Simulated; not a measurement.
```yaml
crystal:
  periodic: [false, false, false]
  atoms:
    - {symbol: Fe, position_ang: [1.063821, 1.023491, 1.193881]}
    - {symbol: Cl, position_ang: [0.700499, 0.507005, 3.265258]}
    - {symbol: O, position_ang: [0.729278, 0.705953, -1.269461]}
    - {symbol: C, position_ang: [1.347976, -0.454077, -2.109237]}
    - {symbol: C, position_ang: [1.667262, -0.287910, -3.104790]}
    - {symbol: C, position_ang: [2.307860, 1.323592, -3.099708]}
    - {symbol: C, position_ang: [1.369653, 1.768448, -2.071086]}
    - {symbol: H, position_ang: [0.511592, -1.456167, -1.878688]}
    - {symbol: H, position_ang: [2.086548, -0.980903, -1.351974]}
    - {symbol: H, position_ang: [2.562244, -0.678460, -3.758959]}
    - {symbol: H, position_ang: [0.787565, 0.020435, -3.918725]}
    - {symbol: H, position_ang: [3.356807, 1.069538, -2.772798]}
    - {symbol: H, position_ang: [2.264668, 1.722720, -3.822782]}
    - {symbol: H, position_ang: [1.741159, 2.611012, -1.361917]}
    - {symbol: H, position_ang: [0.332910, 2.368531, -2.703458]}
    - {symbol: Cl, position_ang: [3.013561, 0.816672, 0.703474]}
    - {symbol: O, position_ang: [-1.179214, 0.568145, 0.824159]}
    - {symbol: C, position_ang: [-1.779935, 1.177044, -0.383184]}
    - {symbol: C, position_ang: [-3.471347, 1.705091, -0.183787]}
    - {symbol: C, position_ang: [-2.998352, 2.240655, 0.974407]}
    - {symbol: C, position_ang: [-2.141453, 1.300457, 1.705362]}
    - {symbol: H, position_ang: [-1.892181, 0.294322, -1.497273]}
    - {symbol: H, position_ang: [-1.150443, 2.160752, -0.892080]}
    - {symbol: H, position_ang: [-3.713407, 2.521520, -1.094418]}
    - {symbol: H, position_ang: [-4.091128, 0.427570, 0.053780]}
    - {symbol: H, position_ang: [-2.598008, 3.280224, 1.047569]}
    - {symbol: H, position_ang: [-4.228474, 2.095436, 1.479052]}
    - {symbol: H, position_ang: [-1.458010, 1.719418, 2.526605]}
    - {symbol: H, position_ang: [-2.697240, 0.372137, 2.401777]}
    - {symbol: Cl, position_ang: [0.592985, 3.331110, 0.727399]}
    - {symbol: O, position_ang: [0.872981, -1.422342, 0.808352]}
    - {symbol: C, position_ang: [-0.568947, -1.801585, 1.053580]}
    - {symbol: C, position_ang: [-0.052520, -3.492123, 1.844761]}
    - {symbol: C, position_ang: [1.279481, -3.133686, 2.068328]}
    - {symbol: C, position_ang: [1.790733, -2.024421, 1.346594]}
    - {symbol: H, position_ang: [-1.270658, -1.807635, 0.547004]}
    - {symbol: H, position_ang: [-0.992885, -1.406969, 2.358900]}
    - {symbol: H, position_ang: [-0.806448, -3.601681, 2.411228]}
    - {symbol: H, position_ang: [-0.201103, -4.113925, 0.465839]}
    - {symbol: H, position_ang: [1.220638, -2.994596, 3.348006]}
    - {symbol: H, position_ang: [1.915830, -4.126441, 2.438457]}
    - {symbol: H, position_ang: [2.234206, -1.470524, 1.520031]}
    - {symbol: H, position_ang: [2.332477, -2.366446, 0.470806]}
basis:
  gaussian: {orbitals: STO-3G}
magnetization: {spin_polarized: true, initial_magnetization: 5}
hamiltonian: {xc: {name: LC-wPBE}}
```

```sh
$ dft run in.yaml --threads 2 --pin off --events-out ev --progress --plain --max-ram 32768MiB --backend cuda --devices 0, --max-vram 18GiB
```

Output, abridged:

```
Functional definition: LC-wPBE
2028 factors; integrals over basis functions are off by at most 2.3e-4 eV
832 factors; integrals over basis functions are off by at most 2.8e-6 eV
mean field evaluation 1: about -89527.4635 eV, gradient 1.4e2 eV
mean field evaluation 2: about -88795.3794 eV, gradient 1.6e2 eV
mean field evaluation 4: about -89405.3597 eV, gradient 1.7e2 eV
mean field evaluation 8: about -89815.9587 eV, gradient 3.1e1 eV
mean field evaluation 16: about -89851.2994 eV, gradient 1.2e-3 eV
mean field -89851.29937624 eV, -3301.9743486787 hartree, gradient 1.8e-5 eV, S^2 8.752144; 0 other end points of the search recorded, 0 dependent functions left out
reference -89851.29937625 eV, -3301.9743486790 hartree; 101, 96 occupied and 43, 48 virtual orbitals, 2028 factors
Total energy: -89851.29937625 eV, -3301.9743486790 hartree
```

Run time 16 s (2 threads of AMD EPYC 7R13 on a shared host and a share (18 GiB) of an NVIDIA H100 80GB HBM3).

LC-ωPBE has ω = 0.4 bohr⁻¹.
